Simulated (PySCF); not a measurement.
# Gas-phase XPS of `CC#[N+][AlH2-][O]C`, computed

C3H8AlNO.
Cartesian coordinates in Å at the PBE0-D3(BJ)/def2-SVP level; atoms count from 1:
```xyz
14
C3H8AlNO angstrom
C      3.0338    0.9263   -0.2545
C      1.8176    0.2106    0.0593
N      0.8480   -0.3575    0.3099
Al    -0.8954   -1.3892    0.6790
O     -1.8488   -0.8893   -0.6738
C     -2.6637    0.1999   -0.8999
H      3.6323    0.3477   -0.9723
H      2.7850    1.9022   -0.6949
H      3.6190    1.0838    0.6625
H     -0.3221   -2.8729    0.5705
H     -1.2686   -0.7463    2.0999
H     -3.0204    0.6861    0.0325
H     -2.1534    0.9877   -1.4934
H     -3.5647   -0.0899   -1.4742
```

Computed, not measured: delta-SCF UKS SCAN, pcX-2 on the ionised atom, pcseg-1 elsewhere, spin-free X2C (PySCF 2.14.0). Vertical ΔSCF values, vacuum level as zero.

Question: List the computed XPS lines with their assignment.

Answer: 
```csv
atom(s),environment,level,binding energy (eV),above the level's lowest (eV),count
C6,methoxy carbon,C 1s,291.39,0.00,1
C1,methyl carbon,C 1s,293.63,+2.24,1
N3,nitrogen bonded to Al and C,N 1s,406.54,0.00,1
O5,oxygen bonded to Al and C,O 1s,536.24,0.00,1
Al4,"aluminium bonded to N, O and 2 H",Al 1s,1565.65,0.00,1
```

Lowest listed C 1s: C6, bonded to O and 3 H. Highest, 2.24 eV above it: C1, bonded to C and 3 H.

Question: What is the longest wavelength that can ionise C 1s of C1 vertically?

Answer: λ = hc/E = 12398.42 eV Å / 293.63 eV = 42.225 Å.

The list is incomplete; no value stands for C 1s of C2 (hole states with ⟨S²⟩ of 1 or more are left out). Spin contamination (⟨S²⟩ against 0.75 for a pure doublet) is marked for N 1s of N3 (0.93), which makes this value less certain. One conformer (not necessarily the lowest) at the PBE0-D3(BJ)/def2-SVP geometry, without solvent, vibrations or thermal averaging.

The PySCF run behind this (14 atoms in its input) took 50 s on one thread (processor not recorded).
